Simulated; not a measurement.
Results of a calculation; reference values are marked as such.
Ar IV, configuration [He] 2s2 2p5.75 3s2 3p3 3d0.25 (fractional occupations, a model configuration). Level of theory: scalar-relativistic Kohn-Sham, PBEsol, spin-polarised, spherical densities, finite nucleus; open shells are filled with parallel spins first; Fermi nuclear charge, rms radius 3.4274 fm (a radial shooting solver on a logarithmic mesh with Libxc functionals).

Local quantities along the radius. ELF = 1/(1 + alpha^2) is the electron localisation function; alpha = (tau - tau_W)/tau_unif compares the Pauli kinetic energy density with that of the uniform gas (summed over spins); s = |grad rho|/(2 (3 pi^2)^(1/3) rho^(4/3)) is the reduced gradient. tau is taken from the large components.

r (bohr)    ELF    alpha       s
0.004042  1.000  0.01169  0.4293
0.004557  1.000  0.01192  0.4270
0.005138  1.000  0.01220  0.4256
0.005793  1.000  0.01254  0.4250
0.006584  1.000  0.01298  0.4254
0.007423  1.000  0.01349  0.4265
0.00837   1.000  0.01409  0.4286
0.009437  1.000  0.01482  0.4316
0.01064   1.000  0.01569  0.4356
0.01209   1.000  0.01683  0.4411
0.01363   1.000  0.01814  0.4474
0.01537   1.000  0.01975  0.4550
0.01733   1.000  0.02175  0.4641
0.0197    0.999  0.02446  0.4756
0.02221   0.999  0.02771  0.4884
0.02504   0.999  0.03190  0.5034
0.02824   0.999  0.03741  0.5209
0.03184   0.998  0.04477  0.5413
0.03618   0.997  0.05562  0.5667
0.0408    0.995  0.06998  0.5946
0.046     0.992  0.09054  0.6267
0.05186   0.986   0.1207  0.6634
0.05895   0.972   0.1699  0.7073
0.06646   0.945   0.2417  0.7519
0.07494   0.889   0.3537  0.7965
0.08449   0.782   0.5273  0.8346
0.09526   0.618   0.7863  0.8540
0.1083    0.426    1.161  0.8341
0.1221    0.297    1.539  0.7594
0.1376    0.239    1.782  0.6312
0.1552    0.248    1.742  0.4827
0.1764    0.328    1.430  0.3576
0.1989    0.465    1.073  0.3013
0.2242    0.619   0.7853  0.3006
0.2528    0.739   0.5945  0.3387
0.285     0.812   0.4810  0.4018
0.324     0.850   0.4204  0.4896
0.3653    0.857   0.4087  0.5909
0.4118    0.833   0.4471  0.7133
0.4643    0.754   0.5715  0.8567
0.5278    0.547   0.9104   1.014
0.595     0.282    1.595   1.096
0.6709    0.138    2.498  0.9874
0.7564    0.127    2.618  0.6695
0.8529    0.248    1.740  0.3954
0.9694    0.554   0.8979  0.3310
1.093     0.781   0.5288  0.4131
1.232     0.866   0.3931  0.5571
1.389     0.883   0.3638  0.7410
1.579     0.863   0.3983  0.9922
1.78      0.806   0.4906   1.310
2.007     0.689   0.6720   1.755
2.263     0.488    1.025   2.403
2.552     0.247    1.747   3.376
2.9       0.075    3.508   5.019
3.27      0.017    7.590   7.542
3.687     0.003    18.18   11.73
4.157     0.000    46.87   18.84
4.725     0.000    134.2   32.44
5.327     0.000    368.9   56.58

On this mesh the ELF has minima near r = 0.14, 0.76 bohr, which separate the shells, and maxima near 0.37 (0.86), 1.4 (0.88).

The run behind this took 0.1 s of wall time on one thread of Arm Neoverse V2. The host was shared with other jobs, which can slow a run.
